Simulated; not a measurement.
Calculated with an electronic-structure code (gas phase, PBE0-D4/def2-TZVP geometries, no zero-point term in ΔE). CBS: MP2 limit from def2 TZ/QZ plus the TZ coupled-cluster correction, frozen cores. Functionals use def2-TZVPP. B3LYP here is the variant with VWN-RPA as its local correlation; programs differ in this. def2 core potentials past Kr. For Br, Sn outer-core shells are correlated without core-valence functions, which leaves a few kJ/mol of doubt a bond. Scalar relativity is left out up to krypton. Each species was taken in one conformer, which may not be the lowest.

Consider the redistribution: `COBF` + `[OH][SnH2][Br]` → `COBBr` + `[OH][SnH2][F]`.

CCSD(T)/CBS gives +1.14 eV.

(1) Another level gave +1.17 eV. Which?
A. BHLYP/def2-TZVPP
B. revPBE-D4/def2-TZVPP
C. PBE/def2-TZVPP
D. B3LYP-D4/def2-TZVPP

Largest T1 diagnostic among the species: 0.014.

Answers

(1) D. B3LYP-D4 1.17, PBE 1.09, BHLYP 1.26, revPBE-D4 1.04 eV.

From r2SCAN to r2SCAN0 (25 % exact exchange), in def2-TZVPP and without D4, ΔE moves by +0.07 eV. Leaving LDA and LC-ωPBE aside and taking each functional with its dispersion term where it has one, the values, not all of them listed here, spread over 0.23 eV, from revPBE-D4 to BHLYP-D4. LDA lies +0.08 eV from PBE without D4.

CCSD(T)/CBS has its own doubt, a few kJ/mol and more with outer-core shells, so smaller differences from it don't rank the levels.

Wall-clock times of runs on species here (6 to 8 atoms): revPBE-D4/def2-TZVPP single point (4 runs), 1 to 2.1 s each; PBE0-D4/def2-TZVPP single point (4 runs), 1.4 to 3.1 s each; PBE0-D4/def2-TZVP relaxation (4 runs), 11 to 40 s each; PBE0-D4/def2-TZVP vibrational analysis (4 runs), 45 s to 1.7 min each. They ran on 2 threads of AMD EPYC 7R13 (where recorded). Some hosts were shared, and the program was a development build.
